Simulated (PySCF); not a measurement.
C2H6OZn, singlet, geometry from GFN2-xTB (such geometries of metal compounds can be far from the true shape).

The PySCF input:
```python
from pyscf import gto, scf, dft

mol = gto.Mole()
mol.atom = '''
    Zn    0.513365    0.042684    0.359478
    C    -0.189851   -1.054980   -1.177375
    C    -1.572895   -0.532296   -1.543720
    H    -0.257144   -2.105205   -0.903941
    H     0.466645   -0.988352   -2.041362
    H    -1.532740    0.508640   -1.859118
    H    -2.260930   -0.608068   -0.703731
    H    -1.982572   -1.118577   -2.368595
    O     0.037346    1.342675    1.410848
    H     0.443510    1.813301    2.132200
'''
mol.basis = 'cc-pvdz'
mol.charge = 0
mol.spin = 0
mol.verbose = 3
mol.build()

mf = dft.RKS(mol)
mf.xc = 'revpbe'
mf = mf.density_fit(auxbasis='def2-universal-jkfit')
mf.kernel()
```

Question: What does this run give for the Mulliken (on the basis functions themselves) charges in atom order, total energy, HOMO energy, number of basis functions?

Answer: 
```yaml
Mulliken (on the basis functions themselves) charges in atom order: Zn1 0.41, C2 -0.24, C3 -0.02, H4 0.03, H5 0.03, H6 0.04, H7 0.04, H8 0.02, O9 -0.44, H10 0.13
total_energy: -1934.3156 Eh
HOMO energy: -6.03 eV
number_of_basis_functions: 115
```
